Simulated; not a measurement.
Reactions of `C[N](C)[SnH2][OH]`.

Isolated molecules relaxed with PBE0-D4/def2-TZVP; ΔE leaves out vibrations. CCSD(T)/CBS is the MP2 limit (def2-TZVPP, def2-QZVPP) plus CCSD(T) − MP2 in def2-TZVPP, frozen cores. This one scheme is used for every species. Functionals use def2-TZVPP. Elements past krypton have def2 core potentials. For Ge, Sn outer-core shells are correlated without core-valence functions, which leaves a few kJ/mol of doubt a bond. Scalar relativity is left out up to krypton. Each species was taken in one conformer, which may not be the lowest.

```csv
reaction,PBE-D4 (kcal/mol),CCSD(T)/CBS(def2) (kcal/mol)
`C[N](C)[SnH2][OH]` → H₂ + `C[N](C)[Sn][OH]`,-12.3,-7.6
`C[N](C)[SnH2][OH]` + CH₃OH → `C[O][SnH2][OH]` + `CNC`,-5.3,-5.0
`C[N](C)[SnH2][OH]` + `C[NH][GeH]([OH])[Cl]` → `C[NH][GeH]([Cl])[O]C` + `C[NH][SnH2][OH]`,6.2,6.9
`C[N](C)[SnH2][OH]` + `C#CO` → `[OH][SnH3]` + `CN(C)C#CO`,8.7,15.1
`C[N](C)[SnH2][OH]` + `F[C@@H]([SiH3])[C@@H](F)Cl` → `C[N](C)[SnH]([OH])[F]` + `FC([SiH3])CCl`,-33.7,-37.3
```

Largest T1 diagnostic: 0.017, for `C[N](C)[Sn][OH]`.

Wall-clock times of runs on species here: CCSD(T)/def2-QZVPP single point (4 runs), 0.15 s to 1.9 min each. They ran on 2 to 4 threads of Arm Neoverse V1 or Arm Neoverse V2 (where recorded). Some shared hosts; development build.
